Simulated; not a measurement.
Program: an electronic-structure code. Geometries: PBE0-D4/def2-TZVP. ΔE: electronic, gas phase. CCSD(T)/CBS adds triple-zeta CCSD(T) − MP2 to the extrapolated MP2 energy (def2 sets, frozen cores). This one scheme is used for every species. DFT in def2-TZVPP. B3LYP here is the variant with VWN-RPA as its local correlation; programs differ in this. HSE06 is defined as in plane-wave codes. Elements past krypton have def2 core potentials. For Sn outer-core shells are correlated without core-valence functions, which leaves a few kJ/mol of doubt a bond. One conformer a species, not always the lowest.

`[NH2][Sn]([F])([F])[F]` + `N=C=O` → `O=C=[N][Sn]([F])([F])[F]` + NH₃  (ligand exchange at the Sn–N bond)

```csv
level,ΔE (kJ/mol),difference from CCSD(T)/CBS
PBE0-D4,-19.1,4.1
B3LYP-D4,-18.7,4.5
ωB97X-V,-21.2,2.0
revPBE,-13.6,9.6
r2SCAN0,-20.7,2.5
HSE06,-17.7,5.5
BHLYP,-22.9,0.3
CAM-B3LYP,-17.5,5.7
HF/def2-TZVPP,-34.7,-11.5
SCS-MP2/def2-QZVPP,-25.8,-2.6
CCSD(T)/CBS,-23.2,0
```

Largest T1 diagnostic among the species: 0.018.

From PBE to PBE0 (25 % exact exchange), in def2-TZVPP and without D4, ΔE moves by −5.7 kJ/mol. In def2-TZVPP, CCSD(T) changes the Hartree–Fock value by +10.5 kJ/mol (the triples alone add +0.9 kJ/mol) and MP2 changes it by +9.9 kJ/mol. Leaving LDA and LC-ωPBE aside and taking each functional with its dispersion term where it has one, the values, not all of them listed here, spread over 12.0 kJ/mol, from BHLYP-D4 to PBE-D4. LDA lies +5.6 kJ/mol from PBE without D4.

CCSD(T)/CBS has its own doubt, a few kJ/mol and more with outer-core shells, so smaller differences from it don't rank the levels.

Wall times of runs on species here (4 to 7 atoms): PBE-D4/def2-TZVPP single point (4 runs), 1.1 to 2.2 s each; LC-wPBE/def2-TZVPP single point (3 runs), 0.75 to 2.5 s each; PBE0-D4/def2-TZVP relaxation (4 runs), 2.4 to 32 s each; CCSD(T)/def2-TZVPP single point (4 runs), 1.6 s to 5.9 min each. They ran on 2 to 4 threads of AMD EPYC 7R13 or Arm Neoverse V2 (where recorded). Some hosts were shared, and the program was a development build.
